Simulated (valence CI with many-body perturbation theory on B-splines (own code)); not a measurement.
# Db73+: electric-dipole lines

Computed by relativistic CI+MBPT: four valence electrons over a frozen Dirac-Fock core [Ar] 3d10, radial functions for each j: 11 s, 11 p, 9 d, 7 f, 5 g, 2 h, 1 i, with the one-electron correlation potential Σ1 (screened to all orders), the two-electron term Σ2, the three-electron term Σ3, Breit, model QED; selected single and double excitations, second order for the rest (own B-spline code, finite nucleus).

The last digits are not significant, and no measured levels were compared; by estimate large intervals hold to a few tenths of a per cent, small ones and those within an open d or f shell to about a per cent.

Lines 51 to 100 of 254 in falling wavelength, among levels below 1967.4 eV, chosen from the strongest by gf and those to the six lowest levels. Wavelengths and rates use the calculated energies. Electric multipoles are in the length gauge, E1 and E2 with the static RPA response of the core. Weak lines are less certain than strong ones. Lines between different terms over intervals too small for the method are left out, as are lines whose strength nearly cancels. The highest levels of a list are the least certain.

Levels are named by their leading jj configuration (3d3/2^4 stands for four electrons in 3d with j = 3/2), which in mixed levels can hold well under half, so a name can repeat and another be missing. Letters in brackets count levels of one name in rising energy.

```tsv
λ vac (Å)	Upper	Lower	A (s⁻¹)	S (a.u.) with core polarisation	S without
58.68	(4p1/2^2 4p3/2^2) J=2	(4s 4p1/2 4p3/2^2) J=3	1.32e+11	6.60e-02	6.93e-02
58.57	(4s 4p1/2 4p3/2 4d3/2) J=2 [d]	(4s^2 4p3/2 4d3/2) J=3	8.13e+10	4.03e-02	4.23e-02
58.55	(4s 4p1/2^2 4p3/2) J=1	(4s^2 4p1/2 4p3/2) J=1	3.48e+10	1.03e-02	1.08e-02
57.20	(4p1/2^2 4p3/2 4d3/2) J=2	(4s 4p1/2 4p3/2 4d3/2) J=3 [a]	1.04e+11	4.80e-02	5.03e-02
54.76	(4p1/2^2 4p3/2^2) J=2	(4s 4p1/2 4p3/2^2) J=2 [a]	4.31e+10	1.75e-02	1.83e-02
50.29	(4s 4p1/2^2 4d3/2) J=1	(4s 4p1/2^2 4p3/2) J=1	6.36e+10	1.20e-02	1.25e-02
49.85	(4s 4p1/2 4p3/2 4d3/2) J=2 [a]	(4s 4p1/2 4p3/2^2) J=3	5.43e+10	1.66e-02	1.74e-02
48.92	(4s 4p1/2^2 4d3/2) J=2	(4s 4p1/2^2 4p3/2) J=1	1.30e+10	3.75e-03	3.93e-03
48.43	(4s 4p1/2 4p3/2 4d3/2) J=2 [b]	(4s 4p1/2 4p3/2^2) J=2 [b]	5.62e+10	1.57e-02	1.64e-02
47.91	(4p1/2^2 4p3/2 4d3/2) J=2	(4p1/2^2 4p3/2^2) J=2	6.74e+10	1.83e-02	1.91e-02
47.57	(4s^2 4p1/2 4d3/2) J=2	(4s^2 4p1/2 4p3/2) J=2	5.68e+10	1.51e-02	1.57e-02
46.40	(4s^2 4p1/2 4d3/2) J=2	(4s^2 4p1/2 4p3/2) J=1	3.71e+09	9.14e-04	9.49e-04
46.04	(4s 4p1/2^2 4d3/2) J=1	(4s 4p1/2^2 4p3/2) J=2	1.87e+10	2.70e-03	2.82e-03
44.89	(4s 4p1/2^2 4d3/2) J=2	(4s 4p1/2^2 4p3/2) J=2	6.84e+10	1.53e-02	1.59e-02
42.31	(4s^2 4p1/2 4d3/2) J=1	(4s^2 4p1/2 4p3/2) J=2	2.28e+07	2.55e-06	3.26e-06
41.39	(4s^2 4p1/2 4d3/2) J=1	(4s^2 4p1/2 4p3/2) J=1	4.17e+10	4.38e-03	4.55e-03
38.30	(4s 4p1/2^2 4f7/2) J=3	(4s 4p1/2^2 4d5/2) J=2	5.43e+11	1.05e-01	1.09e-01
37.95	(4s^2 4p1/2 4f7/2) J=3	(4s^2 4p1/2 4d5/2) J=3	5.22e+10	9.86e-03	1.03e-02
37.90	(4s 4p1/2^2 4d5/2) J=3	(4s^2 4p1/2 4d3/2) J=2	3.91e+08	7.35e-05	7.62e-05
37.88	(4s^2 4p1/2 4f7/2) J=4	(4s^2 4p1/2 4d5/2) J=3	5.50e+11	1.33e-01	1.38e-01
37.70	(4s^2 4p1/2 4f7/2) J=3	(4s^2 4p1/2 4d5/2) J=2	6.54e+11	1.21e-01	1.26e-01
37.50	(4s 4p1/2^2 4f7/2) J=4	(4s 4p1/2^2 4d5/2) J=3	5.00e+11	1.17e-01	1.21e-01
36.42	(4s 4p1/2^2 4d5/2) J=2	(4s^2 4p1/2 4d3/2) J=2	1.87e+09	2.23e-04	2.34e-04
32.82	(4s 4p1/2 4p3/2 4d5/2) J=1 [a]	(4s 4p1/2 4p3/2^2) J=1 [b]	2.58e+11	1.35e-02	1.40e-02
32.15	(4s 4p1/2 4p3/2 4d5/2) J=2 [b]	(4s 4p1/2 4p3/2^2) J=2 [b]	5.12e+11	4.20e-02	4.37e-02
32.13	(4s 4p1/2 4p3/2 4d5/2) J=2 [b]	(4s 4p1/2 4p3/2^2) J=1 [a]	1.60e+11	1.31e-02	1.36e-02
31.76	(4s 4p1/2 4p3/2 4d5/2) J=3 [d]	(4s 4p1/2^2 4f5/2) J=2	1.04e+11	1.16e-02	1.20e-02
31.75	(4s^2 4p3/2^2) J=2	(4s^2 4p1/2 4d3/2) J=2	5.67e+08	4.48e-05	4.63e-05
31.63	(4s 4p1/2 4p3/2 4d5/2) J=1 [b]	(4s 4p1/2 4p3/2^2) J=1 [b]	3.11e+11	1.46e-02	1.52e-02
31.35	(4s 4p1/2 4p3/2 4d5/2) J=1 [a]	(4s 4p1/2 4p3/2^2) J=0	5.17e+11	2.36e-02	2.45e-02
31.34	(4s 4p1/2 4p3/2 4d5/2) J=1 [b]	(4s 4p1/2 4p3/2^2) J=2 [b]	2.33e+11	1.06e-02	1.11e-02
31.33	(4s 4p1/2 4p3/2 4d5/2) J=3 [a]	(4s 4p1/2 4p3/2^2) J=3	1.15e+11	1.22e-02	1.27e-02
31.32	(4s 4p1/2^2 4d5/2) J=2	(4s 4p1/2^2 4p3/2) J=1	1.22e+12	9.28e-02	9.64e-02
31.07	(4s^2 4p3/2 4d5/2) J=2	(4s^2 4p3/2^2) J=2	1.06e+12	7.87e-02	8.19e-02
30.91	(4s^2 4p1/2 4d5/2) J=2	(4s^2 4p1/2 4p3/2) J=2	2.09e+11	1.52e-02	1.58e-02
30.85	(4s 4p1/2 4p3/2 4d5/2) J=1 [c]	(4s 4p1/2 4p3/2^2) J=1 [b]	2.99e+11	1.30e-02	1.35e-02
30.84	(4s 4p1/2 4p3/2 4d5/2) J=2 [a]	(4s 4p1/2 4p3/2^2) J=2 [a]	1.03e+12	7.48e-02	7.79e-02
30.81	(4s 4p1/2 4p3/2 4d5/2) J=0	(4s 4p1/2 4p3/2^2) J=1 [b]	1.49e+12	2.15e-02	2.24e-02
30.81	(4s^2 4p1/2 4f5/2) J=2	(4s^2 4p1/2 4d3/2) J=1	8.14e+11	5.87e-02	6.10e-02
30.79	(4s 4p1/2 4p3/2 4d5/2) J=3 [b]	(4s 4p1/2 4p3/2^2) J=3	9.96e+11	1.00e-01	1.04e-01
30.75	(4s^2 4p1/2 4d5/2) J=3	(4s^2 4p1/2 4p3/2) J=2	1.43e+12	1.43e-01	1.49e-01
30.69	(4s 4p1/2 4p3/2 4d5/2) J=2 [c]	(4s 4p1/2 4p3/2^2) J=1 [b]	2.66e+11	1.90e-02	1.97e-02
30.58	(4s 4p1/2^2 4d5/2) J=3	(4s 4p1/2^2 4p3/2) J=2	1.36e+12	1.34e-01	1.39e-01
30.55	(4s 4p1/2 4p3/2 4d5/2) J=1 [c]	(4s 4p1/2 4p3/2^2) J=1 [a]	1.41e+12	5.96e-02	6.21e-02
30.51	(4s 4p1/2 4p3/2 4d5/2) J=0	(4s 4p1/2 4p3/2^2) J=1 [a]	6.30e+11	8.84e-03	9.20e-03
30.48	(4s 4p1/2 4p3/2 4d5/2) J=4 [b]	(4s 4p1/2 4p3/2^2) J=3	8.90e+11	1.12e-01	1.16e-01
30.43	(4s^2 4p3/2 4d5/2) J=1	(4s^2 4p3/2^2) J=0	1.71e+12	7.13e-02	7.42e-02
30.42	(4s^2 4p1/2 4d5/2) J=2	(4s^2 4p1/2 4p3/2) J=1	1.56e+12	1.08e-01	1.12e-01
30.41	(4s 4p1/2 4p3/2 4d5/2) J=2 [c]	(4s 4p1/2 4p3/2^2) J=2 [b]	2.98e+11	2.06e-02	2.15e-02
30.39	(4s 4p1/2 4p3/2 4d5/2) J=2 [c]	(4s 4p1/2 4p3/2^2) J=1 [a]	9.71e+11	6.73e-02	7.00e-02
```

Cost: the calculation behind this took 3.6 min (wall time) on one thread of Arm Neoverse V1. The host was shared with other jobs, which can slow a run.
